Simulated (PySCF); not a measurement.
# What settings do to a single point of [Nd2H5]+

The sound run of [Nd2H5]+ (singlet in the valence; each metal's 4f electrons, 3 of them, lie in its core potential, out of spins and levels; a saddle point, relaxed within its symmetry) uses PySCF 2.14.0, RKS PBE0, Nd lcecp-1-SVP with ECP49, H def2-SVP; non-relativistic Hamiltonian with scalar-relativistic core potentials where named; density fitting; no spin-orbit coupling, grid (50, 194), threshold 1e-8 Eh and 55 cycles, at the relaxed geometry:

```xyz
7

Nd   -0.7521    0.0000    2.0092
Nd    0.7521    0.0000   -2.0092
H     0.0000    0.0000    0.0000
H     0.4130    1.5778    2.3585
H     0.4130   -1.5778    2.3585
H    -0.4130    1.5778   -2.3585
H    -0.4130   -1.5778   -2.3585
```

There Nd1 has a Mulliken charge of 0.97 e and the dipole about the centre of mass is 0.00 D. Each run below changes one thing and starts from free metal ions and neutral atoms unless it says otherwise; with 55 cycles, smearing, a level shift and second-order steps follow where DIIS fails, and their cycles count. Energy shifts count from the sound run. On f atoms grids over 110 angular points are at least (60, 302).

```
                                          change    outcome  cycles  energy shift (eV)  largest force component (eV/Å)  charge on Nd1 (e)  dipole about the centre of mass (D)
charge changed by +5, spin kept, limit 64 cycles    refused       –                  –                               –                  –                                    –
                                   cycle limit 8  converged       8             0.0000                            0.00               0.97                                 0.00
```

(1) One further run converged with energy shift (eV) 0.41, largest force component (eV/Å) 2.03, charge on Nd1 (e) 0.92, dipole about the centre of mass (D) 0.00. Which change was it?
A. start from a density of up to 30 smeared cycles (not counted)
B. grid (40, 110)
C. all coordinates × 0.94

(2) And the other changes listed?

Forces carry noise of the integration grid, about 0.01 to 0.03 eV/Å.

An lcecp potential fixes the number of 4f electrons, so in runs with it no electron can move into or out of that shell.

## Answers

(1) C.

(2) 
```tsv
change	outcome	cycles	energy shift (eV)	largest force component (eV/Å)	charge on Nd1 (e)	dipole about the centre of mass (D)
grid (40, 110)	converged	8	0.0008	0.02	0.97	0.00
start from a density of up to 30 smeared cycles (not counted)	converged	6	0.0000	0.00	0.97	0.00
```

Cost: 6 of the runs behind this (PySCF; inputs of 7 atoms) took 3.3 to 57 s of wall time each (median 4.2 s), on 2 threads of Arm Neoverse V1. The hosts were shared with other jobs, which can slow a run.
